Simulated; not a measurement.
Reactions of C₂H₅GaO, SMILES `[CH3][GaH][CH]=O`.

Isolated molecules relaxed with PBE0-D4/def2-TZVP; ΔE leaves out vibrations. CCSD(T)/CBS is the MP2 limit (def2-TZVPP, def2-QZVPP) plus CCSD(T) − MP2 in def2-TZVPP, frozen cores. This one scheme is used for every species. Functionals use def2-TZVPP. For Ga outer-core shells are correlated without core-valence functions, which leaves a few kJ/mol of doubt a bond. Scalar relativity is left out up to krypton. One conformer a species, not always the lowest.

```tsv
reaction	CCSD/CBS(def2) (kJ/mol)	ωB97X-V (kJ/mol)	PBE0-D4 (kJ/mol)	CCSD(T)/CBS(def2) (kJ/mol)
`[CH3][GaH][CH]=O` + `COCO` → `COCOC=O` + `[CH3][GaH2]`	-49	-63	-60	-49
`[CH3][GaH][CH]=O` + `CC(C)B(O)O` → `COB(O)C(C)C` + `O=[CH][GaH2]`	98	87	92	98
`[CH3][GaH][CH]=O` + NH₃ → `NC=O` + `[CH3][GaH2]`	-56	-71	-74	-55
`[CH3][GaH][CH]=O` + `F[Si]Cl` → `O=[CH][GaH][F]` + `C[Si]Cl`	77	70	69	77
`[CH3][GaH][CH]=O` + `C=N` → `C=[N][GaH][CH3]` + `C=O`	-53	-50	-50	-53
`[CH3][GaH][CH]=O` + `NCF` → `[CH3][GaH][NH]CF` + `C=O`	-79	-74	-69	-79
`[CH3][GaH][CH]=O` + `CNC(C)=O` → `CC(=O)N(C)C` + `O=[CH][GaH2]`	70	61	64	68
`[CH3][GaH][CH]=O` + `N=C=O` → `[CH3][GaH][N]=C=O` + `C=O`	-126	-121	-115	-123
```

Largest T1 diagnostic: 0.018, for `N=C=O`.

Wall-clock times of runs on species here: PBE0-D4/def2-TZVP vibrational analysis (15 runs), 4 s to 5.4 min each. They ran on 2 to 4 threads of various AMD EPYC, Arm Neoverse and Intel Xeon processors (where recorded), plus one NVIDIA H100 GPU for one of the runs. Some shared hosts and GPUs; development build.
